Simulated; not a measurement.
**Cost against result**

Saddle point of CH6AlClO, singlet (CH₅AlO ([CH3][AlH][OH]) + HCl → CH₄AlClO ([CH3][Al]([OH])[Cl]) + H₂; bonds formed: Al1–Cl6, H2–H5; bonds broken: Al1–H2, H5–Cl6), PBE0-D4/def2-TZVP structure:

```xyz
10
angstrom
Al -0.2309 0.2295 0.3383
H 0.8322 0.8034 1.4589
C 0.2279 0.2722 -1.5406
O -1.8453 0.1190 0.8429
H 1.1900 -0.5440 1.6333
Cl 1.0140 -1.8611 1.2886
H 1.2959 0.1052 -1.6997
H -0.0286 1.2389 -1.9844
H -0.3225 -0.4961 -2.0901
H -2.1328 0.1332 1.7530
```

Barriers are electronic and count from the start structure reached by relaxing down the imaginary mode.

Computed with an electronic-structure code (basis: as named in each row); correlated methods freeze the cores. B3LYP uses VWN-RPA correlation. Extrapolation: Hartree–Fock as exp(−7.88 √X), correlation as X^−2.97.

Times are rough, for one single point on 4 threads of a shared host (Intel Xeon).

The estimate by CCSD(T) at an estimated basis limit (MP2 extrapolated from triple and quadruple zeta, plus CCSD(T) − MP2 in triple zeta) is 4.21 kcal/mol.

```csv
method,basis,time (s),barrier (kcal/mol),method less estimate
HF,STO-3G,under 1,11.49,7.28
PBE-D4,STO-3G,under 1,-5.27,-9.48
SPW92,def2-SVP,under 1,-4.58,-8.79
PBE-D4,def2-SVP,1,-1.45,-5.66
B3LYP-D4,6-31G,1,4.71,0.50
PBE0-D4,def2-SVP,2,0.70,-3.51
SPW92,def2-TZVPP,2,-3.64,-7.85
PBE-D4,def2-TZVPP,3,-0.72,-4.93
BLYP-D4,def2-TZVPP,3,1.19,-3.02
B3LYP-D4,def2-TZVPP,4,2.49,-1.72
BHLYP-D4,def2-TZVPP,4,4.76,0.55
CCSD(T),def2-SVP,4,5.24,1.03
PBE0-D4,def2-TZVPP,5,1.16,-3.05
r2SCAN-D4,def2-TZVPP,5,0.05,-4.16
wB97M-V,def2-SVP,6,3.02,-1.18
CAM-B3LYP-D4,def2-TZVPP,6,3.48,-0.73
r2SCAN0-D4,def2-TZVPP,6,1.58,-2.63
B97M-V,def2-TZVPP,9,2.93,-1.28
B2PLYP,def2-TZVPP,9,3.42,-0.79
PBE-QIDH,def2-TZVPP,10,2.94,-1.26
RPA on PBE,def2-TZVPP,10,5.47,1.26
wB97X-V,def2-TZVPP,12,4.10,-0.11
wB97M-V,def2-TZVPP,13,3.93,-0.28
MP2,def2-QZVPP,30,3.57,-0.64
CCSD(T),def2-TZVPP,91,4.58,0.37
```

All methods are single points on the PBE0-D4 structures; a negative value means that the method puts the saddle structure below the start.

T1 diagnostic: at most 0.011.

Labels in which every atom is bracketed show which atoms are joined, not bond orders.
